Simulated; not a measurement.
Results of a calculation; reference values are marked as such.
Ionisation ladder of neodymium, from Nd XXIII to Nd XLIV. Each ion is in the ground configuration listed by NIST, and IE = E(next ion) - E(this ion). Code: a radial shooting solver on a logarithmic mesh with Libxc functionals. Model: non-relativistic Kohn-Sham, TPSS, spin-polarised, spherical densities, point nucleus; open shells are filled with parallel spins first (spin-orbit coupling, left out, can overturn this in heavy ions); meta-GGA in the generalised Kohn-Sham scheme; relativity is left out, which matters for an element this heavy.

species,configuration,"IE, Delta-SCF (eV)",<r> HOMO (bohr),"IE, NIST (eV)",kind,error (eV)
Nd XXIII,[Kr] 4d2,677.87,0.600,678,theory,-0.1
Nd XXIV,[Kr] 4d1,714.86,0.593,714,theory,+0.9
Nd XXV,[Kr],856.43,0.585,859,theory,-2.6
Nd XXVI,[Ar] 3d10 4s2 4p5,893.46,0.581,896,theory,-2.5
Nd XXVII,[Ar] 3d10 4s2 4p4,929.94,0.576,939,theory,-9.1
Nd XXVIII,[Ar] 3d10 4s2 4p3,979.26,0.571,978,theory,+1.3
Nd XXIX,[Ar] 3d10 4s2 4p2,1017.6,0.567,1049,theory,-31.4
Nd XXX,[Ar] 3d10 4s2 4p1,1055.4,0.562,1092,theory,-36.6
Nd XXXI,[Ar] 3d10 4s2,1151.4,0.558,1191,theory,-39.6
Nd XXXII,[Ar] 3d10 4s1,1194.3,0.554,1238.4,semi-emp.,-44.1
Nd XXXIII,[Ar] 3d10,2144.7,0.235,2134,theory,+10.7
Nd XXXIV,[Ar] 3d9,2237.7,0.233,2224,theory,+13.7
Nd XXXV,[Ar] 3d8,2331.8,0.231,2321,theory,+10.8
Nd XXXVI,[Ar] 3d7,2426.9,0.228,2425,theory,+1.9
Nd XXXVII,[Ar] 3d6,2522.8,0.226,2525,theory,-2.2
Nd XXXVIII,[Ar] 3d5,2649.5,0.223,2627,theory,+22.5
Nd XXXIX,[Ar] 3d4,2750.3,0.221,2758,theory,-7.7
Nd XL,[Ar] 3d3,2852.2,0.219,2861,theory,-8.8
Nd XLI,[Ar] 3d2,2955.0,0.217,2974,theory,-19.0
Nd XLII,[Ar] 3d1,3058.5,0.215,3078,theory,-19.5
Nd XLIII,[Ar],3347.0,0.246,3371,theory,-24.0
Nd XLIV,[Ne] 3s2 3p5,3436.2,0.244,3465,theory,-28.8

Reference values: NIST Atomic Spectra Database (exp. = measured, semi-emp. = semi-empirical, theory = theoretical value adopted there). The ionisation energy per charge of the ion left behind rises most, in proportion, at Nd XXXIII ([Ar] 3d10), from 37.321 to 64.992 eV. Relativity is left out here, which matters for elements this heavy. Open shells are spherical and high-spin; term and fine-structure splittings are not resolved.

Cost: 23 timed runs behind this needed 0.14 to 0.22 s of wall time each (median 0.16 s), on one thread (processor not recorded).
